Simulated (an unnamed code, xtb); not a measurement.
Stretching the Ga1–H2 bond in GaH3O (SMILES [OH][GaH2]) (multiplicity 1 held, fragments rigid). Energies count from the point at 1.556 Å.
Geometry at that point (charge 0, multiplicity 1):
```csv
atom,x (Å),y (Å),z (Å)
Ga,-0.2252,-0.2844,0.0258
H,0.0603,-1.2972,1.1723
H,-1.3595,-0.3087,-1.0529
O,0.9382,1.0873,-0.0240
H,0.7756,1.7230,-0.7275
```

```csv
level,energy at R = 4.980 Å (kcal/mol),cost
GFN2-xTB,87.62,-
R-HF/cc-pVDZ,160.43,-
U-HF/cc-pVDZ,65.11,-
R-MP2/cc-pVDZ,112.62,-
U-MP2/cc-pVDZ,78.25,-
R-SCS-MP2/cc-pVDZ,104.11,-
U-SCS-MP2/cc-pVDZ,80.82,-
R-CCSD/cc-pVDZ,88.43,-
U-CCSD/cc-pVDZ,81.52,-
R-CCSD(T)/cc-pVDZ,75.65,-
U-CCSD(T)/cc-pVDZ,81.50,-
R-CCSDT/cc-pVDZ,82.02,-
R-CCSDT(Q)/cc-pVDZ,81.27,-
"CASSCF(2,2)/cc-pVDZ",74.95,-
"SC-NEVPT2 on CASSCF(2,2)/cc-pVDZ",78.59,×2
"FIC-NEVPT4(SD) on CASSCF(2,2)/cc-pVDZ",81.40,×1
"FIC-MRCISD on CASSCF(2,2)/cc-pVDZ",81.30,-
"FIC-MRCISD+Q on CASSCF(2,2)/cc-pVDZ",82.00,×1
```

The rows run from 65.11 (U-HF/cc-pVDZ) to 160.43 kcal/mol (R-HF/cc-pVDZ). In cc-pVDZ the value moves U-HF 65.11, U-MP2 78.25, U-CCSD 81.52, U-CCSD(T) 81.50, a shift of 16.38 from U-HF to U-CCSD(T). At this length R-CCSD (88.43) ends too high and R-CCSD(T) (75.65) too low, against 81.27 from R-CCSDT(Q) and 82.00 from FIC-MRCISD+Q: both are failures of these methods on a closed-shell reference at a broken bond, not the bond's true energy.

Restricted levels (R-, RO-) in cc, def2 and unpolarised 6-31G sets keep to the state of the molecule at rest. U- levels take the lowest unrestricted solution at each point, which mixes spins at long bonds. Active spaces are followed from a long bond inwards. Curves can end on different states.

Correlated levels freeze the cores. Filled d and f shells under p-block atoms count as core.

Doubts at one or more of the structures used: a restricted determinant that unrestricted orbitals would lower (R-HF/cc-pVDZ, R-MP2/cc-pVDZ, R-SCS-MP2/cc-pVDZ, R-CCSD/cc-pVDZ, R-CCSD(T)/cc-pVDZ, R-CCSDT/cc-pVDZ, R-CCSDT(Q)/cc-pVDZ); a spin-contaminated determinant (U-HF/cc-pVDZ, U-MP2/cc-pVDZ, U-SCS-MP2/cc-pVDZ, U-CCSD/cc-pVDZ, U-CCSD(T)/cc-pVDZ); other coupled-cluster roots lie near (R-CCSD/cc-pVDZ, R-CCSD(T)/cc-pVDZ, R-CCSDT/cc-pVDZ, R-CCSDT(Q)/cc-pVDZ); T1 above 0.05 (R-CCSD/cc-pVDZ, R-CCSD(T)/cc-pVDZ, R-CCSDT/cc-pVDZ, R-CCSDT(Q)/cc-pVDZ).

The values were computed with the unnamed code with Gaussian orbitals; xtb for the GFN methods.  The GFN methods have no spin term and hold the electronic entropy of 300 K.

Costs are rough ratios of core time to FIC-NEVPT4(SD) on CASSCF(2,2)/cc-pVDZ (about 1.5 s over the structures, on one shared machine); a dash marks a level with no comparable run of its own.
